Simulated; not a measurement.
Consider the cleavage of the Si–Zn bond: `N[CH2][Zn][SiH3]` + `[NH2][GaH][SiH3]` → `[SiH3][NH][GaH][SiH3]` + `N[CH2][ZnH]`.

Computed with an electronic-structure code on PBE0-D4/def2-TZVP structures; ΔE is electronic, products minus reactants. CCSD(T)/CBS is the MP2 limit (def2-TZVPP, def2-QZVPP) plus CCSD(T) − MP2 in def2-TZVPP, frozen cores. Functionals use def2-TZVPP. B3LYP here is the variant with VWN-RPA as its local correlation; programs differ in this. For Ga outer-core shells are correlated without core-valence functions, which leaves a few kJ/mol of doubt a bond. Scalar relativity is left out up to krypton. One conformer a species, not always the lowest.

(1) Is it downhill or uphill in electronic energy at CCSD(T)/CBS, and by how much? (Best estimate.)

(2) What do these levels give: r2SCAN-D4, PBE0-D4, B3LYP-D4, ωB97M-V, B2PLYP, r2SCAN, PBE0, B3LYP, CCSD(T)/def2-TZVPP, HF/def2-QZVPP, MP2/def2-QZVPP, SCS-MP2/def2-QZVPP? (Estimate.)

Largest T1 diagnostic among the species: 0.015.

## Answers

(1) The calculation gave: Downhill: ΔE = -35.9 kJ/mol.

(2) Computed: r2SCAN-D4 -27.6, PBE0-D4 -24.1, B3LYP-D4 -33.8, ωB97M-V -37.5, B2PLYP -35.8, r2SCAN -26.6, PBE0 -20.5, B3LYP -26.8, CCSD(T)/def2-TZVPP -40.9, HF/def2-QZVPP -53.6, MP2/def2-QZVPP -45.3, SCS-MP2/def2-QZVPP -47.4 kJ/mol.

From PBE to PBE0 (25 % exact exchange), in def2-TZVPP and without D4, ΔE moves by −10.2 kJ/mol. The D4 term adds −6.9 kJ/mol with B3LYP and −3.7 kJ/mol with PBE0; it sums over pairs of atoms, weighted by their polarisabilities, and B3LYP, whose exchange is more repulsive, gets the larger term. In def2-TZVPP, CCSD(T) changes the Hartree–Fock value by +11.4 kJ/mol (the triples alone add +1.7 kJ/mol) and MP2 by +4.6 kJ/mol.

Wall times of runs on species here (8 to 12 atoms): PBE0-D4/def2-TZVPP single point (4 runs), 3.3 to 4.5 s each; B97M-V/def2-TZVPP single point (3 runs), 4.7 to 12 s each; MP2/def2-QZVPP single point (2 runs), 23 to 32 s each; CCSD(T)/def2-TZVPP single point (2 runs), 94 s to 4.5 min each. They ran on 2 to 4 threads of various Arm Neoverse and Intel Xeon processors (where recorded). Some hosts were shared with other jobs. The program was a development build.
